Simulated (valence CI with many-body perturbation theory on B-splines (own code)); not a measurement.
**Th⁵¹⁺: magnetic and hyperfine properties of the levels**

Computed by configuration interaction combined with many-body perturbation theory (CI+MBPT): three valence electrons over a frozen Dirac-Fock core [Kr], radial functions for each j: 7 s, 7 p, 8 d, 6 f, 4 g, 1 h, with the one-electron correlation potential Σ1 (screened to all orders), the two-electron term Σ2, the three-electron term Σ3, Breit, model QED; selected single and double excitations, second order for the rest, scaled by the run's own slope (own B-spline code, finite nucleus).

No measured spectrum was set against this ion. As an estimate, large intervals hold to a few tenths of a per cent, small ones and those within an open d or f shell to about a per cent. The list stops below the first excitations out of the core.

A/g_I is the dipole constant over the nuclear g factor μ/I (μ in nuclear magnetons, uniformly magnetised nucleus), B/Q the quadrupole constant per barn. Both hold the static response of the core; the bare values leave it out. Large factors of s and p1/2 electrons are usually good to 5 to 10 %; those of open d and f shells near neutrality can be off by tens of per cent, and small factors of p3/2, d and f electrons come from cancelling terms and can be off by a factor of two or in sign, in half-filled shells by more. B is blank for J = 1/2, where it vanishes, and for nearly pure S terms. Energies count from the lowest level.

Levels are named by their leading jj configuration (3d3/2^4 stands for four electrons in 3d with j = 3/2), which in mixed levels can hold well under half, so a name can repeat and another be missing. Letters in brackets count levels of one name in rising energy.

```
                    Level  E (cm⁻¹)      g  A/g_I (MHz)  A/g_I bare  B/Q (MHz/b)  B/Q bare
          (4d3/2^3) J=3/2         0  0.744        63000       61400       -43700    -42500
(4d3/2^2 4d5/2) J=5/2 [a]    387160  1.059        34900       34800       -23400    -22800
    (4d3/2^2 4d5/2) J=3/2    410170  1.162        27600       28000        -6490     -6270
    (4d3/2^2 4d5/2) J=9/2    431320  1.029        39900       39600        47700     46000
    (4d3/2^2 4d5/2) J=7/2    431960  1.034        38600       38400        19000     18300
    (4d3/2^2 4d5/2) J=1/2    433400  1.792       -31300      -27800                       
(4d3/2^2 4d5/2) J=5/2 [b]    531000  1.216        23100       23700        74300     71800
(4d3/2 4d5/2^2) J=7/2 [a]    811030  1.134        27100       27400        -7990     -7810
    (4d3/2 4d5/2^2) J=9/2    833190  1.132        29300       29500        11100     10500
(4d3/2 4d5/2^2) J=3/2 [a]    850250  1.103        33500       33600       -40900    -39600
    (4d3/2 4d5/2^2) J=1/2    863110  1.532       -15500      -13300                       
(4d3/2 4d5/2^2) J=5/2 [a]    865120  1.323         7230        8410        46800     45200
   (4d3/2 4d5/2^2) J=11/2    872830  1.084        33500       33500        87100     84200
(4d3/2 4d5/2^2) J=5/2 [b]    906580  1.080        36100       36100       -16800    -16300
(4d3/2 4d5/2^2) J=7/2 [b]    906970  1.081        34800       34800        17700     17300
(4d3/2 4d5/2^2) J=3/2 [b]    990790  0.860        57700       56600        57800     56000
          (4d5/2^3) J=9/2   1256600  1.172        23200       23600         4160      4040
          (4d5/2^3) J=3/2   1309600  1.162        23700       24100         1780      1700
          (4d5/2^3) J=5/2   1351700  1.174        23200       23600         3870      3750
```

Question: Take the isotope of mass number 229, with I = 5/2, μ = 0.46 μN and Q = 3.11 b. What is the hyperfine structure of (4d3/2^3) J=3/2?

Answer: From the table A = 11600 MHz, B = -136000 MHz. Shifts from the centre of gravity in MHz: F = 1: -156000, F = 2: -24100, F = 3: 71900, F = 4: 9500.

Timing: the run behind this took 32 s of wall time on one thread of Intel Xeon at 2.3 GHz. The host was shared with other jobs.
